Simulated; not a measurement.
# One reagent, a row of partners

Four-centre ligand exchange: CH₄AlCl ([CH3][AlH][Cl]) meets different reagents, and the same bond of it breaks. Each row is one chosen step, not always the lowest open to these reactants.

Gas-phase electronic energies, without zero-point energy, by CCSD(T) at an estimated basis limit (MP2 extrapolated from triple and quadruple zeta, plus CCSD(T) − MP2 in triple zeta); the program, def2-TZVPP and QZVPP, frozen cores, on PBE0-D4/def2-TZVP structures. Extrapolation: Hartree–Fock as exp(−7.88 √X), correlation as X^−2.97. All energies, in kcal/mol, count from the separated reactants, without counterpoise correction; the start and end structures are the complexes reached by relaxing down from the saddle, and deeper ones may exist. Brackets give SMILES, or, where every atom is bracketed, only which atoms are joined. Steps whose reference was doubtful or whose search ended elsewhere are left out.

| reactants | products | broken | formed | start structure | saddle | end structure |
| --- | --- | --- | --- | --- | --- | --- |
| CH₄AlCl ([CH3][AlH][Cl]) + HBr | CH₃AlBrCl ([CH3][Al]([Cl])[Br]) + H₂ | Al–H, Br–H | Al–Br, H–H | -7.55 | -1.80 | -37.79 |
| CH₄AlCl ([CH3][AlH][Cl]) + H₂O | CH₄AlClO ([CH3][Al]([OH])[Cl]) + H₂ | Al–H, H–O | Al–O, H–H | -22.36 | ? | -31.15 |
| CH₄AlCl ([CH3][AlH][Cl]) + CH₄ | C₂H₆AlCl ([CH3][Al]([CH3])[Cl]) + H₂ | Al–H, C–H | Al–C, H–H | -2.70 | 34.39 | 3.00 |

**Question.** What is the height of the saddle for CH₄AlCl ([CH3][AlH][Cl]) + H₂O? (An estimate is asked for; the value comes from the calculation.)

**Answer.** The calculation gives: -4.51 kcal/mol relative to the separated reactants, the lowest of the series; above its start structure the barrier is -4.51 − (-22.36) ≈ 17.85 kcal/mol.

The T1 diagnostic stays at or below 0.010. The filled d shells of Br are correlated in sets not built for that, so values that involve them are less sure.

For scale, one of the runs: CCSD(T)/def2-TZVPP, 258 basis functions, launched by `dft run in.yaml --threads 4 --pin off --events-out ev --progress --plain --max-ram 9574MiB`. Hardware: 4 CPU threads of an Arm Neoverse V1, shared host. Wall time 120 s; peak host memory 5.6 GiB.
